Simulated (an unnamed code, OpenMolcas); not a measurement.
## Errors in the dipole moment

10 molecules; the dipole moment in D, computed less measured. Shapes, held fixed at every level: PBE0-D4/def2-TZVP. No vibrational averaging. Dipoles are compared by magnitude; molecules under 1 D, whose direction can flip, are left out. Programs: OpenMolcas 26.06. Measured values: NIST CCCBDB.

Levels: A = M06-L/def2-SVPD; B = TPSS/def2-SVPD; C = r2SCAN/def2-SVPD; D = B3LYP/def2-SVPD.

| molecule | measured | A | B | C | D |
| --- | --- | --- | --- | --- | --- |
| C3HN (cyanoacetylene) | 3.72 | +0.16 | +0.09 | +0.18 | +0.16 |
| CH2Br2 (dibromomethane) | 1.43 | -0.06 | 0.00 | +0.04 | 0.00 |
| CHCl2F (dichlorofluoromethane) | 1.29 | -0.06 | -0.05 | -0.04 | -0.02 |
| CHF3 (trifluoromethane) | 1.65 | -0.13 | -0.11 | -0.09 | -0.02 |
| C2H3Cl (SMILES C=CCl) | 1.45 | -0.03 | +0.01 | -0.01 | -0.01 |
| C2H3N (isocyanomethane) | 3.85 | +0.10 | +0.10 | +0.16 | +0.05 |
| C2HF3 (trifluoroethylene) | 1.40 | -0.23 | -0.20 | -0.20 | -0.11 |
| C2H4O (acetaldehyde) | 2.69 | +0.14 | +0.10 | +0.19 | +0.22 |
| C2H4O (SMILES C1CO1) | 1.89 | -0.10 | -0.06 | -0.04 | +0.05 |
| C3H5N (propanenitrile) | 4.02 | +0.15 | +0.01 | +0.14 | +0.08 |

**Question.** Sum up the errors.

**Answer.** 
```
           level           kind  mean error  mean absolute error            worst case
 M06-L/def2-SVPD       meta-GGA      -0.006                0.116                 C2HF3
  TPSS/def2-SVPD       meta-GGA      -0.011                0.073                 C2HF3
r2SCAN/def2-SVPD       meta-GGA      +0.033                0.109                 C2HF3
 B3LYP/def2-SVPD  global hybrid      +0.040                0.072  C2H4O (acetaldehyde)
```

On this set B3LYP/def2-SVPD has the smallest mean absolute error and M06-L/def2-SVPD the largest. No level errs clearly to one side. The tabulated value of C2HF3 is in doubt (older tables, estimates, or at odds with other calculations) and kept here. Over the 9 molecules whose values aren't doubted the mean absolute errors are A 0.103; B 0.059; C 0.099; D 0.068. The smallest two are near a tie. The largest two are near a tie. Relativity is left out for Br. The set is small.

Time and hardware: timed runs behind this, on various AMD EPYC, Arm Neoverse and Intel Xeon processors (where recorded). For example: PBE0-D4/def2-TZVP vibrational analysis in the unnamed code (9 runs, 5 to 9 atoms), 11 to 55 s each on 2 to 4 threads. Each time covers all that its run computed. Some hosts were shared with other jobs. One program was a development build of the unnamed code.
